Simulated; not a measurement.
Consider the formal exchange of groups at the Al–O bond: `[OH][AlH][O]CF` + `C[SiH2]C(F)(F)F` → `C[SiH2][AlH][OH]` + `FCOC(F)(F)F`.

Gas-phase electronic energies from the program, PBE0-D4/def2-TZVP geometries. CBS: MP2 limit from def2 TZ/QZ plus the TZ coupled-cluster correction, frozen cores. Functionals use def2-TZVPP. Each species was taken in one conformer, which may not be the lowest.

`[OH][AlH][O]CF`:

Z-matrix (Å, degrees):
```
C
F 1 1.394
O 1 1.353 2 110.9
H 1 1.096 2 106.2 3 120.9
H 1 1.096 2 106.2 3 -120.9
Al 3 1.702 1 135.5 2 -0.1
O 6 1.687 3 123.0 1 -0.1
H 6 1.563 3 116.5 1 180.0
H 7 0.957 6 120.9 3 0.1
```

`C[SiH2]C(F)(F)F`:

Cartesian coordinates in Å:
```
C 1.500 0.408 0.381
Si 0.204 -0.582 -0.513
C -1.535 0.061 0.034
F -1.721 -0.065 1.364
F -2.545 -0.596 -0.562
F -1.699 1.369 -0.253
H 2.501 0.076 0.098
H 1.394 0.293 1.462
H 1.409 1.469 0.137
H 0.258 -0.410 -1.985
H 0.235 -2.023 -0.163
```

`C[SiH2][AlH][OH]`:

Cartesian coordinates in Å:
```
C -0.990 -1.109 -1.048
Si 0.746 -0.628 -0.505
Al 0.792 1.221 1.100
O -0.735 1.787 1.598
H -1.489 -0.266 -1.530
H -1.594 -1.404 -0.187
H -0.962 -1.943 -1.753
H 1.429 -1.814 0.098
H 1.564 -0.265 -1.702
H 2.088 1.921 1.706
H -0.848 2.501 2.223
```

`FCOC(F)(F)F`:

```xyz
9

F    -1.587    0.994   -0.758
C    -0.892    0.707    0.374
O    -0.393   -0.598    0.317
C     0.815   -0.766   -0.264
F     1.780   -0.126    0.408
F     1.087   -2.056   -0.261
F     0.851   -0.318   -1.517
H    -0.084    1.435    0.481
H    -1.577    0.729    1.220
```

```csv
level,ΔE (kJ/mol)
B97M-V,141.9
r2SCANh-D4,148.2
BHLYP-D4,157.6
MP2/CBS(def2),169.5
```

Q: What does CCSD(T)/CBS give? (Best estimate.)

A: The calculation gave: +156.9 kJ/mol. The listed levels differ from it by -15.0, -8.7, 0.7, 12.6 kJ/mol.

Q: What do rigid-rotor, harmonic-oscillator terms from PBE0-D4/def2-TZVP frequencies (298.15 K, 1 bar) make of the CCSD(T)/CBS value? (Estimate.)

A: Computed: ΔZPE = +2.0 kJ/mol, ΔH = +158.2 kJ/mol, ΔS = 0 J/(mol·K), ΔG = +158.2 kJ/mol. Modes under 50 cm⁻¹ make the entropy rough.

Largest T1 diagnostic among the species: 0.013.

At CCSD(T), def2-SVP lies −33.6 kJ/mol from the extrapolated value and def2-TZVPP −8.6 kJ/mol. From r2SCAN to r2SCAN0 (25 % exact exchange), in def2-TZVPP and without D4, ΔE moves by −5.0 kJ/mol.

CCSD(T)/CBS has its own doubt, a few kJ/mol and more with outer-core shells, so smaller differences from it don't rank the levels.

Wall-clock times of runs on species here (9 to 11 atoms): PBE0-D4/def2-TZVPP single point (4 runs), 2.6 to 3.3 s each; BHLYP-D4/def2-TZVPP single point (4 runs), 2.8 to 3.5 s each; CCSD(T)/def2-SVP single point (4 runs), 3.5 to 11 s each; B97M-V/def2-TZVPP single point (4 runs), 8.5 to 12 s each; PBE0-D4/def2-TZVP vibrational analysis (4 runs), 2.3 to 3.1 min each; CCSD(T)/def2-TZVPP single point (4 runs), 2.2 to 5.7 min each. They ran on 2 to 4 threads of various Arm Neoverse and Intel Xeon processors. The hosts were shared with other jobs. The program was a development build.
